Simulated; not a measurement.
F₂Sr, triplet, geometry from GFN2-xTB (such geometries of metal compounds can be far from the true shape) (a higher spin typed on purpose: for a closed-shell molecule this is an excited state) (core potentials on Sr).

The input:
Input:
```yaml
crystal:
  periodic: [false, false, false]
  atoms:
    - {symbol: Sr, position_ang: [-0.01928479, -0.00443925, -0.00172854]}
    - {symbol: F, position_ang: [-0.19487950, 1.54858338, -1.32094324]}
    - {symbol: F, position_ang: [0.27630419, -1.52983987, 1.32824151]}
basis:
  gaussian:
    orbitals: def2-SVP
hamiltonian:
  xc: revpbe
magnetization: {spin_polarized: true, initial_magnetization: 2}
```

### Question
What is the computed number of basis functions (REVPBE/def2-SVP)?

### Answer
51

### Question
What is the computed total energy (REVPBE/def2-SVP)?

### Answer
-230.1482 Eh

### Question
Estimate the <S^2> that REVPBE/def2-SVP returns for this input.

### Answer
2.002
